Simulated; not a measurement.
Ti4+, 18 electrons, occupied as [Ne] 3s2 3p5 4s1 (not the ground configuration). Method: non-relativistic Kohn-Sham, PBE, spin-polarised, spherical densities, point nucleus; open shells are filled with parallel spins first; computed with a radial shooting solver on a logarithmic mesh with Libxc functionals.

Local quantities along the radius. ELF = 1/(1 + alpha^2) is the electron localisation function; alpha = (tau - tau_W)/tau_unif compares the Pauli kinetic energy density with that of the uniform gas (summed over spins).

r (bohr),ELF,alpha
0.004343,1.000,0.01468
0.00561,1.000,0.01583
0.007247,1.000,0.01745
0.009362,1.000,0.01980
0.01209,0.999,0.02331
0.01562,0.999,0.02882
0.02018,0.999,0.03793
0.02607,0.997,0.05411
0.03367,0.993,0.08544
0.04349,0.977,0.1526
0.05618,0.912,0.3110
0.07258,0.676,0.6916
0.09375,0.347,1.373
0.1211,0.271,1.639
0.1577,0.489,1.022
0.2037,0.758,0.5650
0.2631,0.850,0.4201
0.3399,0.774,0.5400
0.4391,0.295,1.544
0.5672,0.130,2.587
0.7326,0.611,0.7986
0.9464,0.863,0.3990
1.222,0.743,0.5874
1.579,0.252,1.722
2.04,0.250,1.734
2.635,0.867,0.3915
3.404,0.992,0.08762
4.397,0.999,0.02660
5.68,1.000,0.01167

On this mesh the ELF has minima near r = 0.12, 0.57, 1.8 bohr, which separate the shells, and maxima near 0.26 (0.85), 0.95 (0.86).

Self-consistent cycle (total energy in hartree, residual of the potential): 1: -841.785253, 6e+00; 2: -843.032422, 4e+00; 3: -843.748110, 2e-01; 4: -843.748719, 7e-02; 5: -843.749050, 9e-04; 6: -843.749050, 5e-04; 7: -843.749050, 2e-04; 8: -843.749050, 3e-06; 9: -843.749050, 1e-06; 10: -843.749050, 8e-08; 11: -843.749050, 2e-08; 12: -843.749050, 7e-10.

Time and hardware: the calculation behind this took 0.16 s of wall time on one thread of Intel Xeon Platinum 8259CL. The host was shared, so the time is rough.
